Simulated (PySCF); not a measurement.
Isomers of [C8H6NO2Ru]+ (charge +1 and singlet state). Level of theory: PySCF, PBE0-D3(BJ)/def2-SVP geometry optimisation, gas phase, def2 core potentials past Kr. One conformer each; no zero-point energy, no entropy. No frequencies were run at this level. Point groups hold within 0.08 Å.

Question: Order them by energy at this level, lowest first, and give relative energies in kcal/mol.
A. [RuCp(CO)2(NCH)]+ (`C#[N]->[Ru+2]1234(<-[C-]#[O+])(<-[C-]#[O+])<-[cH]5[cH]->1[cH]->2[cH-]->3[cH]->45`)
B. `[NH+]#[C-]->[Ru+2]1234(<-[C-]#[O+])(<-[C-]#[O+])<-[cH]5[cH]->1[cH]->2[cH-]->3[cH]->45` ([RuCp(CO)2(CNH)]+)

Answer: B (0.0), A (9.9).

```csv
SMILES,E (Eh),E rel (kcal/mol),dipole about centre of mass (D),point group,"A, B, C (MHz)"
[NH+]#[C-]->[Ru+2]1234(<-[C-]#[O+])(<-[C-]#[O+])<-[cH]5[cH]->1[cH]->2[cH-]->3[cH]->45,-607.45594,0.0,4.01,C1,"983.1, 758.7, 756.1"
C#[N]->[Ru+2]1234(<-[C-]#[O+])(<-[C-]#[O+])<-[cH]5[cH]->1[cH]->2[cH-]->3[cH]->45,-607.44016,9.9,4.51,Cs,"981.3, 767.4, 760.3"
```

Question: How do the relative energies change in single points at PBE0/pcSseg-1 (def2-TZVP on Ru) (no added dispersion term) on the same geometries?

Answer: 
```json
{"SMILES": "[NH+]#[C-]->[Ru+2]1234(<-[C-]#[O+])(<-[C-]#[O+])<-[cH]5[cH]->1[cH]->2[cH-]->3[cH]->45", "PBE0-D3(BJ)/def2-SVP (kcal/mol)": "0.0", "PBE0/pcSseg-1 (def2-TZVP on Ru) (kcal/mol)": "0.0", "shift": "0.0"}
{"SMILES": "C#[N]->[Ru+2]1234(<-[C-]#[O+])(<-[C-]#[O+])<-[cH]5[cH]->1[cH]->2[cH-]->3[cH]->45", "PBE0-D3(BJ)/def2-SVP (kcal/mol)": "9.9", "PBE0/pcSseg-1 (def2-TZVP on Ru) (kcal/mol)": "8.3", "shift": "-1.6"}
```

Each column counts from its own lowest isomer. The order is unchanged; the largest shift is 1.6 kcal/mol.

Question: As an exercise, what shares would exp(−E/RT) give at 1000 K from these electronic energies alone (no entropy, no degeneracies)?

Answer: RT = 1.987 kcal/mol: [NH+]#[C-]->[Ru+2]1234(<-[C-]#[O+])(<-[C-]#[O+])<-[cH]5[cH]->1[cH]->2[cH-]->3[cH]->45 99.3 %, C#[N]->[Ru+2]1234(<-[C-]#[O+])(<-[C-]#[O+])<-[cH]5[cH]->1[cH]->2[cH-]->3[cH]->45 0.7 %.

Wall time of the runs with 18 atoms in the input: PBE0/pcSseg-1 Ru:def2-TZVP NMR shielding (2 runs), 90 s to 3.4 min each; PBE0-D3(BJ)/def2-SVP geometry optimisation (2 runs), 5.4 to 24 min each. They ran on one thread of AMD EPYC or Arm Neoverse V1. This isn't a like-for-like benchmark. The hosts were shared, so the times are rough.
